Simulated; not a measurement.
Computed with an electronic-structure code on PBE0-D4/def2-TZVP structures; ΔE is electronic, products minus reactants. CCSD(T)/CBS adds triple-zeta CCSD(T) − MP2 to the extrapolated MP2 energy (def2 sets, frozen cores). DFT in def2-TZVPP. B3LYP here is the variant with VWN-RPA as its local correlation; programs differ in this. Each species was taken in one conformer, which may not be the lowest.

`C[Si](O)(S)BF` + `N[SiH2]O[SiH3]` → `N[SiH2]OBF` + `C[Si](O)([SiH3])S`  (redistribution)

```json
{"level": "PBE-D4", "ΔE (kJ/mol)": "-89.2", "difference from CCSD(T)/CBS": "-12.1"}
{"level": "r2SCAN-D4", "ΔE (kJ/mol)": "-83.6", "difference from CCSD(T)/CBS": "-6.5"}
{"level": "B3LYP-D4", "ΔE (kJ/mol)": "-79.0", "difference from CCSD(T)/CBS": "-1.9"}
{"level": "ωB97M-V", "ΔE (kJ/mol)": "-79.2", "difference from CCSD(T)/CBS": "-2.1"}
{"level": "PBE", "ΔE (kJ/mol)": "-87.9", "difference from CCSD(T)/CBS": "-10.8"}
{"level": "HF/def2-TZVPP", "ΔE (kJ/mol)": "-66.7", "difference from CCSD(T)/CBS": "10.4"}
{"level": "MP2/def2-TZVPP", "ΔE (kJ/mol)": "-76.8", "difference from CCSD(T)/CBS": "0.3"}
{"level": "CCSD/def2-TZVPP", "ΔE (kJ/mol)": "-75.8", "difference from CCSD(T)/CBS": "1.3"}
{"level": "CCSD(T)/def2-TZVPP", "ΔE (kJ/mol)": "-78.1", "difference from CCSD(T)/CBS": "-1.0"}
{"level": "HF/def2-QZVPP", "ΔE (kJ/mol)": "-65.1", "difference from CCSD(T)/CBS": "12.0"}
{"level": "CCSD(T)/CBS", "ΔE (kJ/mol)": "-77.1", "difference from CCSD(T)/CBS": "0"}
```

Largest T1 diagnostic among the species: 0.013.

In def2-TZVPP, CCSD(T) changes the Hartree–Fock value by −11.3 kJ/mol (the triples alone add −2.3 kJ/mol) and MP2 changes it by −10.0 kJ/mol.

CCSD(T)/CBS has its own doubt, a few kJ/mol and more with outer-core shells, so smaller differences from it don't rank the levels.

Wall times of runs on species here (10 to 13 atoms): PBE-D4/def2-TZVPP single point (4 runs), 1.7 to 3.3 s each on 2 to 4 threads, plus one NVIDIA H100 GPU for one of the runs; CCSD(T)/def2-TZVPP single point (4 runs), 4.1 s to 4.6 min each on 2 to 4 threads, plus one NVIDIA H100 GPU for one of the runs. They ran on various AMD EPYC and Arm Neoverse processors (where recorded). Some hosts and some GPUs were shared with other jobs. The program was a development build.
